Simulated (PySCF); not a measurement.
Cartesian coordinates in Å; atom numbers follow the order of the lines, from 1:
```xyz
7

B     0.3940    0.6934    0.0141
Cl    2.1498    0.7253    0.0152
Cl   -0.4456    2.2330   -0.0655
C    -0.3837   -0.6550    0.0340
H    -0.4534   -1.0155   -1.0088
H    -1.4101   -0.5485    0.4109
H     0.1489   -1.4327    0.6001
```

Geometry: PBE0-D3(BJ)/def2-SVP; GIAO shifts from PySCF 2.14, gas phase, non-relativistic, averaged over equivalent atoms.

At PBE0/pcSseg-1 (97 basis functions, 5.2 s wall time on 1 thread of an x86-64 server CPU, shared host):
| atoms | δ (ppm) |
| --- | --- |
| B1 | 66.0 |
| Cl2/Cl3 | 284.3 |
| C4 | 16.1 |
| H5/H6/H7 | 1.20 |

Scale: $^{11}$B (σ = 100.73 ppm) vs BF3·OEt2; $^{35}$Cl (σ = 943.27 ppm) against HCl; TMS for $^{13}$C (σ = 184.41 ppm), $^{1}$H (σ = 31.27 ppm) (reference shieldings calculated alike).

Problem. Estimate the result of repeating the calculation with B3LYP/pcSseg-1.

Solution. 
| atoms | δ at B3LYP/pcSseg-1 | change |
| --- | --- | --- |
| B1 | 68.3 | +2.3 |
| Cl2/Cl3 | 281.7 | -2.6 |
| C4 | 15.7 | -0.4 |
| H5/H6/H7 | 1.16 | -0.04 |

Shifts are taken against calculated references (same method and geometry level): $^{11}$B (97.83 ppm) against BF3·OEt2; $^{35}$Cl (930.46 ppm) against HCl; TMS for $^{13}$C (179.24 ppm), $^{1}$H (31.38 ppm).

The largest change is at Cl2/Cl3 (chlorine bonded to B). Cost: 97 basis functions, 3.6 s wall time on 1 thread of an x86-64 server CPU, shared host.

A carbon bonded to boron is broadened by the quadrupolar boron nucleus and is often missing from a measured spectrum.
